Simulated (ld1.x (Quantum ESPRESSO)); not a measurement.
**Pseudopotential generation for molybdenum (Mo): ultrasoft, PBE, scalar-relativistic.**

ld1.x (Quantum ESPRESSO) 7.5 input, shortened:

```
&input
   title='Mo', zed=42., rel=1, dft='PBE', iswitch=3,
   config='[Kr] 4d3 5s0 5p0'
 /
 &inputp
   pseudotype=3, tm=.true., lloc=-1, rcloc=2.30,
   nlcc=.false.
 /
6
5S  1  0   0.00   0.00  1.90  2.15  0.0
5S  1  0   0.00  -0.95  1.90  2.15  0.0
5P  2  1   0.00   0.00  2.30  3.10  0.0
5P  2  1   0.00  -1.20  2.30  3.10  0.0
4D  3  2   3.00   0.00  1.70  1.95  0.0
4D  3  2   0.00   0.50  1.70  1.95  0.0
 &test
   configts(1)='4d3 5s0 5p0'
 /
```

All-electron outer shells of the reference configuration (PBE, scalar-relativistic, ld1.x):

```
shell  level (eV)  outermost node (bohr)  outermost maximum (bohr)
   4p      -70.02                   0.52                      1.06
   4d      -32.91                   0.53                      1.32
   5s      -26.70                   1.30                      2.46
   5p      -20.67                   1.46                      2.86
```

(1) Is the overlap operator S = 1 + Σ q|β⟩⟨β| positive definite (Bessel basis up to 400 Ry)?

Results:

(1) No: its lowest eigenvalue is -0.028, in the s channel, so the generalised eigenproblem breaks down once the basis is large enough.

Test run stopped at test 1 of 7 (negative rho).

A Bessel basis up to 400 Ry misses an occupied level by 0.41 Ry, so cutoffs and ghosts were not judged. Its overlap operator is not positive definite in a basis up to 400 Ry (lowest eigenvalue s -0.03), so the file is unfit for use: the generalised eigenproblem breaks down once the basis is large enough, and its test numbers describe a broken file.

Cost: the run behind this needed 2.7 s of wall time on one thread (processor not recorded).
